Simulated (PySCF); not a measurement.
Species: [Ag(edt)(OH)2]2-, C2H4AgO2S2 (charge -2 and doublet state).
Structure used (PBE0-D3(BJ)/def2-SVP), in Å, numbered top down from 1:
```
atom  x, y, z in Å
Ag1   -0.464   -0.946   -0.051
S2     1.761   -0.309    0.945
C3     1.852    1.357    0.428
C4     0.943    2.030   -0.324
S5    -0.548    1.398   -0.975
H6     2.747    1.912    0.756
H7     1.162    3.086   -0.558
O8    -2.366   -1.650   -0.906
H9    -2.923   -1.079   -0.361
O10   -0.667   -2.894    0.780
H11   -1.497   -2.905    0.266
```

Level of theory: PBE0-D3(BJ)/def2-SVP geometry optimisation, gas phase, def2 core potentials past Kr in PySCF 2.14.0.

**Question.** Which atoms are bound to Ag1, and at what distances?

**Answer.** 4 atoms: O10 2.128 Å, O8 2.201 Å, S2 2.519 Å, S5 2.521 Å. The nearest atom not counted as bound is H11, at 2.24 Å.

**Question.** List the angles at Ag1.

**Answer.** 
```csv
angle,degrees,distance of the outer atoms (Å)
S2–Ag1–O8,176.0,4.72
S5–Ag1–O10,172.4,4.64
S2–Ag1–O10,99.3,3.55
S5–Ag1–O8,97.2,3.55
S2–Ag1–S5,86.5,3.45
O8–Ag1–O10,77.1,2.70
```

**Question.** What is the shape at Ag1?

**Answer.** Square planar: angles from 77.1° to 176.0°; τ4 = (360° − α − β)/141° = 0.08 with α and β the two widest (0 for a square, 1 for a tetrahedron). The Ag–O distances aren't all alike: 2.128 to 2.201 Å.

**Question.** What are the other bond lengths?

**Answer.** S2–C3, C4–S5 1.747 Å; C3–C4 1.358 Å; C3–H6, C4–H7 1.104 Å; O8–H9 0.966 Å; O10–H11 0.977 Å.

**Question.** Give some angles away from the centre.

**Answer.** Ag1–S2–C3 99.8°, S2–C3–C4 127.0°.

**Question.** What are the rotational constants (commonest isotopes, rigid rotor)?

**Answer.** A = 1894, B = 990.9, C = 652.6 MHz: an asymmetric top.

Charge -2, doublet. ⟨S²⟩ = 0.757 (exact for a doublet: 0.75). Whether so highly charged an anion holds all its electrons in the gas phase wasn't checked; a finite basis holds them in any case. The ion is multiply charged and computed without counter-ions or solvent. No frequency check.

Caution for open-shell metal species: one SCF solution and one stationary point were followed, and a lower state or a bent or distorted shape isn't ruled out.

Run time: the PBE0-D3(BJ)/def2-SVP geometry optimisation behind this (11 atoms in its input) took 9.3 min of wall time on one thread (processor not recorded).
